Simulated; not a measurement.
`FB(F)[CH2][SbH2]` + H₂Te → `[SbH2][TeH]` + `CB(F)F`  (ligand exchange at the Sb–C bond)

Computed with an electronic-structure code on PBE0-D4/def2-TZVP structures; ΔE is electronic, products minus reactants. CCSD(T)/CBS adds triple-zeta CCSD(T) − MP2 to the extrapolated MP2 energy (def2 sets, frozen cores). Functionals use def2-TZVPP. B3LYP here is the variant with VWN-RPA as its local correlation; programs differ in this. Elements past krypton have def2 core potentials. For Sb, Te outer-core shells are correlated without core-valence functions, which leaves a few kJ/mol of doubt a bond. Each species was taken in one conformer, which may not be the lowest.

```json
{"level": "revPBE", "ΔE (kJ/mol)": "-98.1", "difference from CCSD(T)/CBS": "-5.6"}
{"level": "r2SCAN", "ΔE (kJ/mol)": "-94.5", "difference from CCSD(T)/CBS": "-2.0"}
{"level": "B3LYP", "ΔE (kJ/mol)": "-98.7", "difference from CCSD(T)/CBS": "-6.2"}
{"level": "r2SCANh", "ΔE (kJ/mol)": "-95.9", "difference from CCSD(T)/CBS": "-3.4"}
{"level": "LC-ωPBE", "ΔE (kJ/mol)": "-92.3", "difference from CCSD(T)/CBS": "0.2"}
{"level": "HF/def2-SVP", "ΔE (kJ/mol)": "-108.3", "difference from CCSD(T)/CBS": "-15.8"}
{"level": "MP2/def2-SVP", "ΔE (kJ/mol)": "-95.6", "difference from CCSD(T)/CBS": "-3.1"}
{"level": "HF/def2-TZVPP", "ΔE (kJ/mol)": "-103.1", "difference from CCSD(T)/CBS": "-10.6"}
{"level": "SCS-MP2/def2-TZVPP", "ΔE (kJ/mol)": "-85.8", "difference from CCSD(T)/CBS": "6.7"}
{"level": "SCS-MP2/def2-QZVPP", "ΔE (kJ/mol)": "-92.4", "difference from CCSD(T)/CBS": "0.1"}
{"level": "CCSD(T)/CBS", "ΔE (kJ/mol)": "-92.5", "difference from CCSD(T)/CBS": "0"}
```

Largest T1 diagnostic among the species: 0.013.

Leaving LDA and LC-ωPBE aside and taking each functional with its dispersion term where it has one, the values, not all of them listed here, spread over 14.6 kJ/mol, from BHLYP-D4 to B97M-V. LDA lies +7.1 kJ/mol from PBE without D4. In def2-TZVPP, CCSD(T) changes the Hartree–Fock value by +22.1 kJ/mol (the triples alone add +1.7 kJ/mol) and MP2 changes it by +16.0 kJ/mol.

CCSD(T)/CBS has its own doubt, a few kJ/mol and more with outer-core shells, so smaller differences from it don't rank the levels.

Wall-clock times of runs on species here (3 to 9 atoms): PBE0-D4/def2-TZVPP single point (4 runs), 0.25 to 2.3 s each on 2 to 4 threads; LC-wPBE/def2-TZVPP single point (3 runs), 1.1 to 2.2 s each on 2 to 4 threads; CCSD(T)/def2-QZVPP single point, 3 s on 2 threads; B97M-V/def2-TZVPP single point (4 runs), 0.9 to 7 s each on 2 to 4 threads; MP2/def2-QZVPP single point (3 runs), 6 to 18 s each on 2 to 4 threads; PBE0-D4/def2-TZVP vibrational analysis (4 runs), 1.5 s to 2 min each on 2 to 4 threads. They ran on Arm Neoverse V1 or Arm Neoverse V2 (where recorded). Some hosts were shared, and the program was a development build.
